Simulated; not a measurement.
Results of a calculation; reference values are marked as such.
Ti V, 18 electrons, occupied as [Ar]. Level of theory: scalar-relativistic Kohn-Sham, PBE, spin-polarised, spherical densities, point nucleus (a radial shooting solver on a logarithmic mesh with Libxc functionals).

Radial electron density D(r) = 4 pi r^2 rho(r):

| r (bohr) | D(r) (e/bohr) |
|---|---|
| 0.005793 | 2.478 |
| 0.006531 | 3.040 |
| 0.007306 | 3.665 |
| 0.008237 | 4.458 |
| 0.009213 | 5.327 |
| 0.01039 | 6.412 |
| 0.01162 | 7.577 |
| 0.0131 | 8.998 |
| 0.01465 | 10.49 |
| 0.01652 | 12.24 |
| 0.01848 | 14.02 |
| 0.02083 | 16.03 |
| 0.0233 | 17.96 |
| 0.02628 | 20.01 |
| 0.02939 | 21.81 |
| 0.03314 | 23.53 |
| 0.03706 | 24.82 |
| 0.04179 | 25.77 |
| 0.04674 | 26.15 |
| 0.0527 | 25.99 |
| 0.05895 | 25.32 |
| 0.06646 | 24.15 |
| 0.07434 | 22.79 |
| 0.08382 | 21.34 |
| 0.09375 | 20.24 |
| 0.1057 | 19.66 |
| 0.1182 | 19.85 |
| 0.1333 | 20.92 |
| 0.1491 | 22.60 |
| 0.1681 | 24.78 |
| 0.188 | 26.67 |
| 0.212 | 27.96 |
| 0.2371 | 28.00 |
| 0.2674 | 26.50 |
| 0.2991 | 23.72 |
| 0.3372 | 19.68 |
| 0.3771 | 15.59 |
| 0.4252 | 11.66 |
| 0.4756 | 9.035 |
| 0.5363 | 7.668 |
| 0.5998 | 7.634 |
| 0.6763 | 8.417 |
| 0.7564 | 9.268 |
| 0.8529 | 9.677 |
| 0.954 | 9.271 |
| 1.076 | 8.001 |
| 1.203 | 6.310 |
| 1.356 | 4.376 |
| 1.517 | 2.790 |
| 1.711 | 1.524 |
| 1.913 | 0.7678 |
| 2.157 | 0.3195 |
| 2.413 | 0.1215 |
| 2.721 | 0.03603 |
| 3.043 | 0.009613 |
| 3.431 | 0.001870 |

D(r) has 3 maxima, at r = 0.0479, 0.226, 0.853 bohr, and minima at 0.108, 0.567 bohr, inside which lie 2.13, 10.35 electrons.

Run time: the calculation behind this took 0.15 s (wall time) on one thread (processor not recorded).
